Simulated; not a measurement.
`F[CH2][GeH]([F])[SiH3]` + `C[BH][AlH2]` → `[F][GeH]([AlH2])[SiH3]` + `CBCF`  (redistribution)

Calculated with an electronic-structure code (gas phase, PBE0-D4/def2-TZVP geometries, no zero-point term in ΔE). CBS: MP2 limit from def2 TZ/QZ plus the TZ coupled-cluster correction, frozen cores. For Ge outer-core shells are correlated without core-valence functions, which leaves a few kJ/mol of doubt a bond. Scalar relativity is left out up to krypton. One conformer a species, not always the lowest.

`F[CH2][GeH]([F])[SiH3]`:

Cartesian coordinates in Å:
```
F 0.480 0.586 -2.145
C 0.312 1.428 -1.053
Ge -0.652 0.447 0.368
F -0.297 1.364 1.821
Si 0.190 -1.765 0.675
H 1.297 1.731 -0.687
H -0.234 2.315 -1.380
H -2.180 0.547 0.194
H -0.202 -2.598 -0.490
H -0.385 -2.342 1.917
H 1.670 -1.712 0.781
```

`C[BH][AlH2]`:

Cartesian coordinates in Å:
```
C -0.811 -0.823 0.882
B -0.460 0.425 0.019
Al 1.268 0.698 -1.194
H -0.302 -1.758 0.644
H -1.884 -1.003 0.997
H -0.463 -0.526 1.889
H -1.230 1.350 0.113
H 2.635 1.263 -0.593
H 1.248 0.374 -2.757
```

`[F][GeH]([AlH2])[SiH3]`:

```xyz
10

F    -1.692   -0.900    1.317
Ge   -0.621    0.275    0.549
Al    1.557    0.229    1.758
Si   -0.606   -0.326   -1.769
H    -1.375    1.621    0.692
H     2.680    1.255    1.308
H     1.816   -0.819    2.915
H    -1.986   -0.367   -2.317
H     0.192    0.688   -2.510
H     0.035   -1.656   -1.943
```

`CBCF`:

```xyz
10

C     0.706    0.934   -0.715
B     0.437   -0.417    0.009
C    -0.936   -0.677    0.695
F    -1.075   -1.910    1.314
H     0.975    0.739   -1.761
H    -0.116    1.653   -0.696
H     1.596    1.409   -0.286
H     1.285   -1.263    0.041
H    -1.743   -0.573   -0.046
H    -1.129    0.105    1.446
```

```csv
level,ΔE (kJ/mol)
SCS-MP2/def2-TZVPP,-87.7
CCSD(T)/def2-TZVPP,-87.7
```

Problem. What does CCSD(T)/CBS give? (An estimate is asked.)

Solution. The calculation gave: -91.3 kJ/mol. The listed levels differ from it by 3.6, 3.6 kJ/mol.

Largest T1 diagnostic among the species: 0.013.

CCSD(T)/CBS has its own doubt, a few kJ/mol and more with outer-core shells, so smaller differences from it don't rank the levels.

Wall times of runs on species here (9 to 11 atoms): PBE0-D4/def2-TZVPP single point (4 runs), 1 to 6 s each on 2 to 4 threads; PBE0-D4/def2-TZVP relaxation (4 runs), 6 to 37 s each on 2 to 4 threads, plus one NVIDIA H100 GPU for one of the runs; CCSD(T)/def2-TZVPP single point (4 runs), 4.3 s to 2.7 min each on 2 to 4 threads, plus one NVIDIA H100 GPU for one of the runs; PBE0-D4/def2-TZVP vibrational analysis (2 runs), 33 to 92 s each on 2 threads. They ran on various AMD EPYC, Arm Neoverse and Intel Xeon processors. The hosts and some GPUs were shared, and the program was a development build.
